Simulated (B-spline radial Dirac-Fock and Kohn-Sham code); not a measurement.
# Auger decay of the 3s hole in Cm

System: neutral curium, [Rn] 5f5 6d3 7s2 (an excited configuration).

Calculated with a radial B-spline solver, using independent-particle radiative and Coulomb Auger rates from relativistic LDA hole-state orbitals, with Dirac-Fock energies. Kinetic energies are configuration averages from the vacuum level; the two-hole energies are estimated from single-hole states.

```
transition  kinetic energy (eV)  width (meV)  share (%)
   M1-M2O2                39.79          355        1.8
   M1-M2O3                114.6          402        2.0
   M1-M3N3                220.1          720        3.6
   M1-M4N1                354.6          543        2.7
   M1-M3N5                561.8          519        2.6
   M1-M5N1                569.9          733        3.7
   M1-M3N6                942.2         4290       21.6
   M1-M3N7                957.7         5130       25.8
   M1-M5N5               1396.6          338        1.7
   M1-M5N7               1793.1          372        1.9
```

Coster-Kronig rates are the weakest part of this model and often come out 1.5 to 2.5 times too large. The listed channels hold 67 % of the non-radiative rate. Summed by principal shells, of 19.9 eV in all: MMN 74.1 %, MMO 14.9 %, MNN 6.5 %, MMP 2.0 %, MNO 1.9 %, MNP 0.2 %.
